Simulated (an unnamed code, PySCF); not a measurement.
Reaction R1 + R2 → P1, each structure at its B3LYP-D3(BJ)/def2-TZVP stationary point, reached from a drawn start (curvature not checked).
R1, C2H6O (SMILES COC) (charge 0, multiplicity 1, Z-matrix in Å and degrees):
```
O
C 1 1.4094
H 2 1.0890 1 107.46
H 2 1.0983 3 109.03 1 120.94
H 2 1.0983 3 109.03 4 118.13
C 1 1.4094 2 112.50 3 180.00
H 6 1.0890 1 107.46 2 -180.00
H 6 1.0983 7 109.03 1 -120.94
H 6 1.0983 7 109.03 8 -118.13
```
P1, C2H8O2 (SMILES COC.O) (charge 0, multiplicity 1, Z-matrix in Å and degrees):
```
O
C 1 1.4173
H 2 1.0882 1 107.30
H 2 1.0958 3 109.17 1 -120.51
H 2 1.0959 3 109.37 4 -119.21
C 1 1.4173 2 112.70 3 -179.18
H 6 1.0882 1 107.29 2 179.11
H 6 1.0958 7 109.16 1 120.50
H 6 1.0959 7 109.37 8 119.22
H 1 1.8735 2 108.11 3 -60.10
O 10 0.9729 1 168.47 2 -61.86
H 11 0.9616 10 105.60 1 -179.15
```
R2: H2O (SMILES O), charge 0, multiplicity 1.

P less R. No zero-point or thermal terms. One arrangement of each flexible species, with no search for the lowest. No counterpoise correction.

Correlated levels freeze the cores.

Programs: unnamed code; PySCF for the D3/D4 terms. Each number belongs to the level named beside it.

Task: One of these levels gives -6.74 kcal/mol for the reaction energy. Which?
A. MP2/aug-cc-pVDZ
B. BLYP-D4/def2-TZVPPD
C. BHLYP/def2-TZVPPD
D. HF/aug-cc-pVQZ

Result: A, MP2/aug-cc-pVDZ. The others give -3.11 (HF/aug-cc-pVQZ), -5.83 (BLYP-D4/def2-TZVPPD), -5.03 (BHLYP/def2-TZVPPD)
